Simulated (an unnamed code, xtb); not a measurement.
Isomers of C5H5FS2 in order of energy

6 gas-phase structures of C5H5FS2, from a drawn sample of its isomers (lower ones may exist). Each was relaxed with GFN2-xTB; where two conformers were screened, the lower at r2SCAN-D4/def2-SVP is listed:

A. `CSc1sccc1F`, a singlet
B. `Cc1sc(F)cc1S`, a singlet
C. `Cc1cc(F)c(S)s1`, a singlet
D. `CSc1cc(F)cs1`, a singlet
E. `FCC1=CC(=S)CS1`, a singlet
F. `FCC1=CSCC1=S`, a singlet

Task: Which do you expect lowest at r2SCAN-D4/def2-SVP, and how would the others follow?

Result: Calculated order at r2SCAN-D4/def2-SVP: C (0.0), B (2.7), F (3.1), D (3.9), E (5.0), A (5.4) kcal/mol. Less than 1 kcal/mol parts B and F; F and D; E and A, so the order within those pairs means little.

Energies above the lowest of each column, in kcal/mol; the last columns are at B3LYP/def2-SVP geometries (a dash: not run or not comparable):

```json
{"structure": "C", "GFN2-xTB": "0.0", "HF/STO-3G": "0.0", "r2SCAN-D4/def2-SVP": "0.0", "B3LYP/def2-SVP": "0.0", "CCSD(T)/def2-SVP + ΔMP2/def2-TZVPP": "0.0"}
{"structure": "B", "GFN2-xTB": "0.3", "HF/STO-3G": "1.2", "r2SCAN-D4/def2-SVP": "2.7", "B3LYP/def2-SVP": "3.1", "CCSD(T)/def2-SVP + ΔMP2/def2-TZVPP": "2.2"}
{"structure": "F", "GFN2-xTB": "2.1", "HF/STO-3G": "22.4", "r2SCAN-D4/def2-SVP": "3.1", "B3LYP/def2-SVP": "3.2", "CCSD(T)/def2-SVP + ΔMP2/def2-TZVPP": "3.7"}
{"structure": "D", "GFN2-xTB": "4.8", "HF/STO-3G": "1.0", "r2SCAN-D4/def2-SVP": "3.9", "B3LYP/def2-SVP": "4.0", "CCSD(T)/def2-SVP + ΔMP2/def2-TZVPP": "2.3"}
{"structure": "E", "GFN2-xTB": "3.9", "HF/STO-3G": "22.3", "r2SCAN-D4/def2-SVP": "5.0", "B3LYP/def2-SVP": "4.8", "CCSD(T)/def2-SVP + ΔMP2/def2-TZVPP": "–"}
{"structure": "A", "GFN2-xTB": "7.5", "HF/STO-3G": "1.8", "r2SCAN-D4/def2-SVP": "5.4", "B3LYP/def2-SVP": "2.9", "CCSD(T)/def2-SVP + ΔMP2/def2-TZVPP": "1.5"}
```

Every level run on C puts it lowest or level with the lowest. CCSD(T)/def2-SVP + ΔMP2/def2-TZVPP orders those it was run on as C (0.0), A (1.5), B (2.2), D (2.3), F (3.7) kcal/mol. Less than 1 kcal/mol parts A and B; B and D, so the order within those pairs means little. Flexible structures stand in one conformer each, not always the lowest. Frequencies (GFN2-xTB) were run for A, B, C, D, F alone. The ΔMP2 step shifts differences by up to 3.9 kcal/mol, which makes them less sure. ΔMP2 is the change of the MP2 energy from the smaller to the larger basis.

Over these structures GFN2-xTB departs from r2SCAN-D4/def2-SVP by 1.3 kcal/mol on average once a common shift is removed. The r2SCAN-D4/def2-SVP energy: about 2.2 s on a shared host (unnamed code).

Hardware for the timed runs behind this: 4 threads of Arm Neoverse V1. The machines were shared, and the unnamed code was a development build.
